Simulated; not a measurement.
Consider the redistribution: `[GeH3][SiH]1CO1` + `C[SiH]1CN1` → `[GeH3][SiH]1CN1` + `C[SiH]1CO1`.

Program: an electronic-structure code. Geometries: PBE0-D4/def2-TZVP. ΔE: electronic, gas phase. CCSD(T)/CBS adds triple-zeta CCSD(T) − MP2 to the extrapolated MP2 energy (def2 sets, frozen cores). DFT in def2-TZVPP. B3LYP here is the variant with VWN-RPA as its local correlation; programs differ in this. For Ge outer-core shells are correlated without core-valence functions, which leaves a few kJ/mol of doubt a bond. Scalar relativity is left out up to krypton.

Problem. Is it downhill or uphill in electronic energy at CCSD(T)/CBS, and by how much? (Best estimate.)

Solution. The calculation gave: Downhill: ΔE = -8.0 kJ/mol.

Problem. What do these levels give: PBE-D4, r2SCAN-D4, B3LYP-D4, ωB97X-V, ωB97M-V, PBE, B3LYP, MP2/def2-TZVPP, CCSD(T)/def2-TZVPP, MP2/def2-QZVPP, HF/CBS(def2), MP2/CBS(def2)? (Estimate.)

Solution. The calculation gave: PBE-D4 -7.7, r2SCAN-D4 -8.3, B3LYP-D4 -7.7, ωB97X-V -7.5, ωB97M-V -7.6, PBE -7.7, B3LYP -7.6, MP2/def2-TZVPP -8.9, CCSD(T)/def2-TZVPP -8.5, MP2/def2-QZVPP -8.5, HF/CBS(def2) -7.3, MP2/CBS(def2) -8.4 kJ/mol.

Largest T1 diagnostic among the species: 0.014.

Wall-clock times of runs on species here (10 to 11 atoms): PBE-D4/def2-TZVPP single point (4 runs), 1.9 to 3.1 s each on 2 to 4 threads; PBE0-D4/def2-TZVP vibrational analysis (2 runs), 2.3 to 2.6 min each on 2 threads. They ran on various Arm Neoverse and Intel Xeon processors. The hosts were shared, and the program was a development build.
